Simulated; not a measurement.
Results of a calculation; reference values are marked as such.
Cf90+, 8 electrons, occupied as [He] 2s2 2p4 (the NIST ground configuration). Level of theory: scalar-relativistic Kohn-Sham, PBE, spin-polarised, spherical densities, finite nucleus; open shells are filled with parallel spins first (spin-orbit coupling, left out, can overturn this in heavy ions); Fermi nuclear charge, rms radius 5.84 fm (estimated from 0.836 A^(1/3) + 0.57 fm) (a radial shooting solver on a logarithmic mesh with Libxc functionals).

Radial electron density D(r) = 4 pi r^2 rho(r):

r (bohr),D(r) (e/bohr),spin D(r)
0.00108,32.80,0.00347
0.001179,36.40,0.00529
0.001298,40.69,0.00804
0.001417,44.97,0.0115
0.00156,50.01,0.0166
0.001717,55.46,0.0237
0.001875,60.79,0.0325
0.002064,66.97,0.0453
0.002254,72.93,0.0611
0.002481,79.72,0.0842
0.002731,86.73,0.115
0.002982,93.28,0.153
0.003283,100.4,0.207
0.003585,106.9,0.273
0.003946,113.8,0.368
0.004343,120.1,0.493
0.004743,125.4,0.642
0.005221,130.4,0.854
0.005701,134.0,1.10
0.006275,136.8,1.46
0.006853,138.1,1.87
0.007543,138.0,2.43
0.008303,136.3,3.16
0.009067,133.4,3.98
0.009981,128.8,5.09
0.0109,123.6,6.34
0.012,117.1,7.98
0.01321,110.3,9.94
0.01442,104.4,12.0
0.01587,98.82,14.7
0.01733,95.05,17.4
0.01908,92.92,20.7
0.02083,93.05,23.8
0.02293,95.49,27.4
0.02525,100.0,30.8
0.02757,105.5,33.7
0.03035,111.8,36.4
0.03314,116.9,38.1
0.03648,120.5,39.0
0.04015,120.9,38.7
0.04384,117.6,37.2
0.04826,109.9,34.4
0.0527,99.29,30.9
0.05801,84.78,26.3
0.06386,68.58,21.2
0.06973,53.61,16.7
0.07676,38.53,12.1
0.08382,26.77,8.45
0.09226,16.73,5.35
0.1007,10.11,3.28
0.1109,5.351,1.77
0.1221,2.567,0.868
0.1333,1.191,0.411
0.1467,0.4600,0.163
0.1602,0.1719,0.0623
0.1764,0.05132,0.0191

D(r) has 2 maxima, at r = 0.00713, 0.0386 bohr, and minima at 0.0199 bohr, inside which lie 2.08 electrons.

Run time: the run behind this took 0.12 s (wall time) on one thread (processor not recorded).
